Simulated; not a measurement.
Species: No65+. Configuration: [Kr] 4d1. All-electron calculation, scalar-relativistic Kohn-Sham, exchange-only LDA, spin-polarised, spherical densities, point nucleus; open shells are filled with parallel spins first (spin-orbit coupling, left out, can overturn this in heavy ions). Program: a radial shooting solver on a logarithmic mesh with Libxc functionals.

Unscreened Slater integrals over Kohn-Sham orbitals (hartree). They are taken over the spin-up orbitals.

integral     value
F0(4d,4d)   3.4207
F2(4d,4d)   1.7308
F4(4d,4d)   1.1817
F0(4d,4p)   3.3970
F2(4d,4p)   1.7230
G1(4d,4p)   2.1276
G3(4d,4p)   1.3686
F0(4d,4s)   3.5021
G2(4d,4s)   1.7327
F0(4d,3d)   4.3538
F2(4d,3d)   1.3477
F4(4d,3d)  0.68902
G0(4d,3d)  0.42234
G2(4d,3d)  0.55148
G4(4d,3d)  0.43846
F0(4p,4p)   3.3860
F2(4p,4p)   1.7462
F0(4p,4s)   3.4861
G1(4p,4s)   2.2986
F0(4p,3d)   4.2733
F2(4p,3d)   1.2689
G1(4p,3d)  0.40891
G3(4p,3d)  0.41816
F0(4s,4s)   3.6022
F0(4s,3d)   4.4732
G2(4s,3d)  0.46052
F0(3d,3d)   7.6103
F2(3d,3d)   3.9052
F4(3d,3d)   2.5193

Derived for the open shells (J is the average intra-shell exchange parameter used in DFT+U). 4d: Racah B = F2/49 - 5 F4/441 = 0.02192 hartree, C = 35 F4/441 = 0.09379 hartree, C/B = 4.28, F4/F2 = 0.683, J = (F2 + F4)/14 = 0.2080 hartree.

Cost: the calculation behind this took 0.21 s (wall time) on one thread (processor not recorded).
